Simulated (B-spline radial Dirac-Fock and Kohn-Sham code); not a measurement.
Magnetic form factor of the 5f shell of Bk¹⁵⁺

System: berkelium as Bk¹⁵⁺, 1s2 2s2 2p6 3s2 3p6 3d10 4s2 4p6 4d10 4f14 5s2 5p6 5d10 5f2 6s2.

These are calculated numbers from a B-spline atomic structure program; the model is relativistic Hartree-Fock (Dirac-Fock) wave functions, averaged over the configuration. ⟨j_K⟩ is the integral of the 5f radial density with the spherical Bessel function j_K(4πsr), s = sin θ/λ.

Hund's rules give S = 1, L = 5, J = 4 for 5f2, so g = 0.800, and the dipole approximation is F = ⟨j0⟩ + C₂⟨j2⟩ with C₂ = (2 − g)/g = 1.500.

```tsv
s (Å⁻¹)	⟨j0⟩	⟨j2⟩	⟨j4⟩	⟨j6⟩	F (dipole)
0	1.0000	0.0000	0.0000	0.0000	1.0000
0.05	0.9831	0.0068	0.0000	0.0000	0.9932
0.1	0.9338	0.0261	0.0003	0.0000	0.9730
0.15	0.8566	0.0557	0.0012	0.0000	0.9401
0.2	0.7580	0.0917	0.0037	0.0001	0.8956
0.25	0.6461	0.1299	0.0082	0.0003	0.8410
0.3	0.5290	0.1662	0.0154	0.0008	0.7783
0.35	0.4142	0.1969	0.0253	0.0019	0.7096
0.4	0.3079	0.2196	0.0376	0.0037	0.6373
0.45	0.2147	0.2327	0.0518	0.0064	0.5637
0.5	0.1370	0.2360	0.0668	0.0102	0.4910
0.6	0.0305	0.2170	0.0955	0.0213	0.3561
0.7	-0.0190	0.1751	0.1164	0.0357	0.2436
0.8	-0.0292	0.1250	0.1254	0.0513	0.1582
0.9	-0.0184	0.0782	0.1225	0.0650	0.0990
1	0.0000	0.0412	0.1102	0.0748	0.0618
1.1	0.0175	0.0158	0.0925	0.0796	0.0411
1.2	0.0303	0.0009	0.0727	0.0795	0.0317
1.4	0.0400	-0.0066	0.0368	0.0681	0.0301
1.6	0.0347	0.0003	0.0129	0.0495	0.0351
```

Radial moments of the shell: ⟨r²⟩ = 0.9265, ⟨r⁴⟩ = 1.296, ⟨r⁶⟩ = 2.527 in powers of bohr.
